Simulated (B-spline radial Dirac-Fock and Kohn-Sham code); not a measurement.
**Magnetic form factor of the 4d shell of Rf⁶⁰⁺**

System: Rf⁶⁰⁺, [Kr] 4d8 (predicted ground configuration).

Method: Dirac-Fock orbitals of the configuration average with a finite nucleus. Computed with a B-spline atomic structure program. ⟨j_K⟩ is the integral of the 4d radial density with the spherical Bessel function j_K(4πsr), s = sin θ/λ.

```
s (Å⁻¹)    ⟨j0⟩    ⟨j2⟩    ⟨j4⟩
      0  1.0000  0.0000  0.0000
   0.05  0.9985  0.0006  0.0000
   0.07  0.9971  0.0012  0.0000
   0.08  0.9962  0.0015  0.0000
    0.1  0.9941  0.0023  0.0000
   0.13  0.9901  0.0040  0.0000
   0.16  0.9850  0.0060  0.0000
    0.2  0.9767  0.0093  0.0000
   0.25  0.9638  0.0144  0.0001
   0.31  0.9448  0.0219  0.0002
   0.39  0.9138  0.0339  0.0004
   0.49  0.8670  0.0518  0.0010
   0.61  0.8006  0.0764  0.0024
   0.76  0.7061  0.1100  0.0054
   0.95  0.5761  0.1525  0.0120
   1.19  0.4117  0.1982  0.0253
   1.49  0.2326  0.2312  0.0490
```

Radial moments of the shell: ⟨r²⟩ = 0.07994, ⟨r⁴⟩ = 0.009344, ⟨r⁶⟩ = 0.001429 in powers of bohr.
